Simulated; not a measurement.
**Molecular dynamics of CH$_{7}$BClNO$_{2}$**

Input file:

```yaml
crystal:
  periodic: [false, false, false]
  atoms:
    - { symbol: B, position_ang: [-0.4144, 0.973, 0.4283] }
    - { symbol: "N", position_ang: [0.4966, -0.5817, 0.3372] }
    - { symbol: C, position_ang: [0.2032, -1.5386, -0.7112] }
    - { symbol: O, position_ang: [-1.2558, 1.2351, -0.5933] }
    - { symbol: O, position_ang: [-0.7276, 1.1751, 1.727] }
    - { symbol: H, position_ang: [1.5757, 0.1758, 0.1369] }
    - { symbol: Cl, position_ang: [1.4927, 1.9235, -0.0121] }
    - { symbol: H, position_ang: [0.523, -1.0022, 1.2564] }
    - { symbol: H, position_ang: [0.3164, -1.0548, -1.6818] }
    - { symbol: H, position_ang: [0.893, -2.3842, -0.6643] }
    - { symbol: H, position_ang: [-0.8202, -1.912, -0.6233] }
    - { symbol: H, position_ang: [-0.9227, 1.1154, -1.4795] }
    - { symbol: H, position_ang: [-1.3597, 1.8756, 1.8797] }
magnetization:
  spin_polarized: true
basis:
  gaussian: { orbitals: STO-3G }
hamiltonian:
  xc: r2scan
  dispersion: d4
md:
  timestep: 0.5
  n_steps: 99
  ensemble: nve
  temperature: 1000.0
  initial_velocities: maxwell_boltzmann
  seed: 304739
```

Command:

```bash
$ dft run input.yaml --threads 1 --pin off --max-ram 2048MiB --backend cpu --events-out ev --progress --plain --runs-dir out
```

It starts from a rough guess of a transition structure, not a stationary point.

Output, in part (step lines, the closing report, with atoms numbered from 0):

```
md step     0: t =     0.00 fs  T =  1000.0 K  F+E_penalty+E_count = -19699.13825380 eV  E_kin = 1.421860 eV  conserved = -19697.71639381 eV  (26 SCF iters)
[... lines left out ...]
Total energy: -19698.93867981 eV, -723.9226440627 hartree
Atom 0 at    -0.726028     0.824409     0.461137 Å, force     1.301860    -0.717706     1.009756 eV/Å
Atom 1 at     0.275458    -0.372954     0.353487 Å, force     0.857525    -2.831827     1.765191 eV/Å
Atom 2 at     0.476666    -1.476878    -0.753431 Å, force     1.843892     1.466962    -0.419292 eV/Å
Atom 3 at    -1.549545     1.265769    -0.563969 Å, force     1.013897    -0.767853    -0.041687 eV/Å
Atom 4 at    -0.754331     1.125179     1.868550 Å, force    -2.429375     1.656764    -3.498244 eV/Å
Atom 5 at     1.393154     0.355070     0.362319 Å, force    -1.320962     0.733977    -0.401021 eV/Å
Atom 6 at     1.717035     1.871427    -0.092922 Å, force     0.086203    -0.713563     0.305217 eV/Å
Atom 7 at     0.016075    -0.901219     1.303357 Å, force     1.169097     0.710078    -1.913637 eV/Å
Atom 8 at     1.101641    -0.995872    -1.602227 Å, force    -1.261085    -0.577940     1.329993 eV/Å
Atom 9 at     1.107910    -2.351508    -0.389614 Å, force    -0.908694     1.159280     0.141449 eV/Å
Atom 10 at    -0.467681    -1.845462    -1.151111 Å, force    -0.612863    -0.190037    -0.174988 eV/Å
Atom 11 at    -1.125156     0.750267    -1.358890 Å, force    -0.735675     0.759603     0.341472 eV/Å
Atom 12 at    -1.467006     1.896601     1.715165 Å, force     0.996182    -0.687739     1.555791 eV/Å
Dipole moment:    -0.785852    -1.063091    -0.062242 e Å
```

The steps, from the saved trajectory:

| time (fs) | T (K) | potential energy less start (eV) | conserved less start (meV/atom) |
| --- | --- | --- | --- |
| 0.0 | 1000 | 0.000 | 0.00 |
| 1.5 | 1005 | -0.008 | -0.08 |
| 3.0 | 985 | 0.018 | -0.21 |
| 4.5 | 831 | 0.239 | -0.14 |
| 6.0 | 632 | 0.526 | 0.23 |
| 7.5 | 738 | 0.373 | 0.01 |
| 9.0 | 1034 | -0.050 | -0.16 |
| 10.5 | 1134 | -0.199 | -0.66 |
| 12.0 | 731 | 0.389 | 0.47 |
| 13.5 | 752 | 0.352 | -0.01 |
| 15.0 | 874 | 0.177 | -0.20 |
| 16.5 | 808 | 0.274 | 0.08 |
| 18.0 | 857 | 0.205 | 0.07 |
| 19.5 | 964 | 0.043 | -0.68 |
| 21.0 | 584 | 0.596 | 0.41 |
| 22.5 | 706 | 0.421 | 0.16 |
| 24.0 | 1146 | -0.216 | -0.61 |
| 25.5 | 1029 | -0.040 | 0.03 |
| 27.0 | 866 | 0.194 | 0.20 |
| 28.5 | 881 | 0.168 | -0.12 |
| 30.0 | 751 | 0.353 | -0.09 |
| 31.5 | 594 | 0.584 | 0.47 |
| 33.0 | 857 | 0.200 | -0.33 |
| 34.5 | 908 | 0.129 | -0.10 |
| 36.0 | 803 | 0.279 | -0.04 |
| 37.5 | 741 | 0.370 | 0.15 |
| 39.0 | 880 | 0.170 | -0.08 |
| 40.5 | 994 | 0.007 | -0.19 |
| 42.0 | 964 | 0.051 | -0.05 |
| 43.5 | 908 | 0.129 | -0.11 |
| 45.0 | 748 | 0.359 | 0.04 |
| 46.5 | 646 | 0.506 | 0.21 |
| 48.0 | 751 | 0.354 | 0.04 |
| 49.5 | 858 | 0.200 | -0.17 |

All steps were run. The conserved energy stayed within 0.74 meV per atom of its start (net change -0.17 meV per atom), so the integration is sound. A run of 0.05 ps of so small a system gives no equilibrium averages. The orbitals stay closed-shell, which can raise the energy where a bond breaks towards radicals; this wasn't checked here. Limits of this set-up: minimal basis.

The step under study would form B1–Cl7, N2–H6 and break B1–N2, H6–Cl7. These pairs go: B1–Cl7 2.18 → 2.72 Å, N2–H6 1.33 → 1.33 Å, B1–N2 1.80 → 1.56 Å, H6–Cl7 1.76 → 1.62 Å. In the last frame they stand as before the step (other bonds may differ from the relaxed reactants and products). These pairs come and go: their bonding changes 10 times, last at 42 of 50 fs, so the outcome isn't settled. It ends as CH6BNO2 + ClH. Pairs count as bonded within 1.25 times the sum of covalent radii (0.12 Å more for H–H).

Last frame:

```xyz
13
Properties=species:S:1:pos:R:3
B -0.726 0.824 0.461
N 0.276 -0.373 0.353
C 0.477 -1.477 -0.753
O -1.550 1.266 -0.564
O -0.754 1.125 1.869
H 1.393 0.355 0.362
Cl 1.717 1.871 -0.093
H 0.016 -0.901 1.303
H 1.102 -0.996 -1.602
H 1.108 -2.352 -0.390
H -0.468 -1.845 -1.151
H -1.125 0.750 -1.359
H -1.467 1.897 1.715
```

Run time: 12 min on 1 thread of Intel(R) Xeon(R) Platinum 8375C CPU @ 2.90GHz (Ice Lake), with other jobs on the host, peak memory 0.21 GiB.
